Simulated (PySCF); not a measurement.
# Identify the compound

The spectra below were simulated for a compound C5H7ClO3Si.

¹H NMR (400 MHz, computed): δ 6.59 (s, 1H), 5.35 (m, 1H), 5.25 (m, 1H), 4.28 (m, 1H), 3.93 (s, 3H).

¹³C{¹H} NMR (computed): δ 182.2 (C), 154.1 (CH), 127.3 (C), 69.9 (CH), 59.4 (CH3).

How the numbers were obtained: structure optimised with GFN2-xTB, PBE0/pcSseg-1 with gauge-including orbitals, in PySCF 2.14 (isolated molecule, non-relativistic Hamiltonian, one averaged value for each set of equivalent atoms, one computed conformer).

Scale: TMS for ¹H (σ = 31.72 ppm), ¹³C (σ = 186.93 ppm) (reference shieldings calculated alike).

Q: Which candidate is it?
A. C=C(C)[C@@H]1O[Si@H](Cl)OC1=O
B. C=C(C=O)[Si@H](Cl)OC(C)=O
C. C[Si](O)(O)c1occc1Cl
D. C=C(C)[C@@H]1O[Si@@H](Cl)OC1=O
E. O=C1OC=C([SiH2]CCl)CO1
F. CO/C=C(/Cl)[C@H]1OC(=O)[SiH2]1

A: F. 

1. The formula gives 3 degrees of unsaturation (1 ring in the answer).
2. 5 carbon signals for 5 carbons: no two carbons are equivalent.
3. Carbon types of the structure: 2 × C, 2 × CH, 1 × CH3, leaving 2 H on heteroatoms.
4. δC 182.2: carbonyl carbon.
5. δC 154.1: alkene carbon bearing oxygen; an sp2 carbon further deshielded by the attached heteroatom.
6. δC 127.3: β carbon of an enol-ether or enamine type C=C.
7. δC 69.9: allylic sp3 CH bonded to O and Si; pulled downfield by the heteroatom.
8. δH 4.28: hydrogen on an allylic sp3 CH bonded to O and Si; its carbon carries O, an electronegative neighbour.

The others: O=C1OC=C([SiH2]CCl)CO1 would give 4 signals for carbon-bound and other non-exchanging H, not 5; C[Si](O)(O)c1occc1Cl would give 3 signals for carbon-bound and other non-exchanging H, not 5; C=C(C)[C@@H]1O[Si@@H](Cl)OC1=O has carbons computed at 174.0, 152.1, 115.0, 81.0, 23.7, with a different DEPT pattern; C=C(C)[C@@H]1O[Si@H](Cl)OC1=O has carbons computed at 174.0, 151.1, 116.7, 80.7, 23.1, with a different DEPT pattern; C=C(C=O)[Si@H](Cl)OC(C)=O has carbons computed at 201.9, 178.1, 156.3, 155.9, 25.0, with a different DEPT pattern.

Carbons that carry Cl, above all several Cl atoms, come out too deshielded, partly because spin–orbit coupling is missing. Shifts are as computed. Against solution values, carbons near 30 ppm lie about +3 ppm off and those near 130 ppm about +5 ppm; carbons on Cl a further +6 ppm. Of 1211 compounds with measured shifts, 218 miss one by over three times the rms of a fit or turn the order of signals round; such compounds aren't used in these exercises. No couplings were computed; multiplicities are counted from neighbouring protons, with m where these are inequivalent, close in shift, in a saturated or five-membered ring or joined by F or P, and br s for small geminal =CH2 splittings.

Time and hardware: 6 timed runs behind this (PBE0/pcSseg-1 NMR shielding; inputs of 17 atoms) took 45 to 84 s of wall time each (median 70 s), on one thread of Arm Neoverse N1 or Arm Neoverse V1. The hosts were shared with other jobs, which can slow a run.
